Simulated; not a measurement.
Program: an electronic-structure code. Geometries: PBE0-D4/def2-TZVP. ΔE: electronic, gas phase. CCSD(T)/CBS is the MP2 limit (def2-TZVPP, def2-QZVPP) plus CCSD(T) − MP2 in def2-TZVPP, frozen cores. DFT in def2-TZVPP. Elements past krypton have def2 core potentials. For I outer-core shells are correlated without core-valence functions, which leaves a few kJ/mol of doubt a bond. One conformer a species, not always the lowest.

Consider the formal exchange of groups at a C–C bond: `[SiH3]OCCCl` + `Cl[SiH2]I` → `ClC[SiH](Cl)I` + `CO[SiH3]`.

| level | ΔE (kJ/mol) |
| --- | --- |
| PBE-D4 | -26.3 |
| r2SCAN | -22.9 |

(1) What does CCSD(T)/CBS give? (Best estimate.)

Largest T1 diagnostic among the species: 0.011.

## Answers

(1) The calculation gave: -23.0 kJ/mol. The listed levels differ from it by -3.3, 0.1 kJ/mol.

In def2-TZVPP, CCSD(T) changes the Hartree–Fock value by −12.0 kJ/mol (the triples alone add −1.8 kJ/mol) and MP2 changes it by −16.8 kJ/mol. The D4 term adds −7.4 kJ/mol with B3LYP and −4.0 kJ/mol with PBE0; it sums over pairs of atoms, weighted by their polarisabilities, and B3LYP, whose exchange is more repulsive, gets the larger term.

B3LYP here is the variant with VWN-RPA as its local correlation; programs differ in this.

CCSD(T)/CBS has its own doubt, a few kJ/mol and more with outer-core shells, so smaller differences from it don't rank the levels.

Wall-clock times of runs on species here (5 to 12 atoms): PBE-D4/def2-TZVPP single point (4 runs), 1.3 to 4.7 s each; MP2/def2-QZVPP single point (4 runs), 6 to 25 s each; PBE0-D4/def2-TZVP relaxation (4 runs), 9.5 to 37 s each; CCSD(T)/def2-TZVPP single point (4 runs), 8.5 s to 4.6 min each. They ran on 2 to 4 threads of Arm Neoverse V2 (where recorded). Some hosts were shared, and the program was a development build.
